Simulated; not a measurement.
Th+, 89 electrons, occupied as [Rn] 6d1 7s2. All-electron calculation, non-relativistic Kohn-Sham, r2SCAN, spin-polarised, spherical densities, point nucleus; open shells are filled with parallel spins first (spin-orbit coupling, left out, can overturn this in heavy ions); meta-GGA in the generalised Kohn-Sham scheme; relativity is left out, which matters for an element this heavy. Program: a radial shooting solver on a logarithmic mesh with Libxc functionals. Some entries of the table are withheld. Estimate them.

orbital,occ.,eigenvalue (eV),r(max) (bohr)
1s down,1,-96069.49,0.01116
1s up,1,-96069.49,0.01116
2s up,1,-16618.73,0.06039
2s down,1,-16618.69,0.06039
2p up,3,-16058.31,0.04678
2p down,3,-16058.29,0.04678
3s up,1,-4171.391,0.1634
3s down,1,-4171.383,0.1634
3p up,3,-3899.563,0.1532
3p down,3,-3899.554,0.1532
3d up,5,-3392.605,0.1197
3d down,5,-3392.585,0.1197
4s up,1,-1052.182,0.3574
4s down,1,-1052.172,0.3574
4p up,3,-927.1050,0.3545
4p down,3,-927.0911,0.3545
4d up,5,-694.8588,0.3428
4d down,5,-694.8365,0.3428
4f up,7,-375.6686,0.2937
4f down,7,-375.6430,0.2937
5s up,1,-238.5835,0.7432
5s down,1,-238.5117,0.7433
5p up,3,-190.9793,0.7680
5p down,3,-190.9139,0.7681
5d up,5,-108.4391,0.8315
5d down,5,-108.3791,0.8317
6s up,1,-45.1157,1.594
6s down,1,-44.7194,1.590
6p up,3,-31.4891,1.740
6p down,3,-30.9181,1.731
6d up,1,(1),2.220
6d down,0,(2),2.201
7s up,1,-9.1082,3.771
7s down,1,-8.8067,3.841

Answer. 
(1) 6d up eigenvalue (eV): -11.7368
(2) 6d down eigenvalue (eV): -10.9273

The calculation behind this took 0.2 s (wall time) on one thread of Intel Xeon 6975P-C. The host was shared with other jobs, which can slow a run.
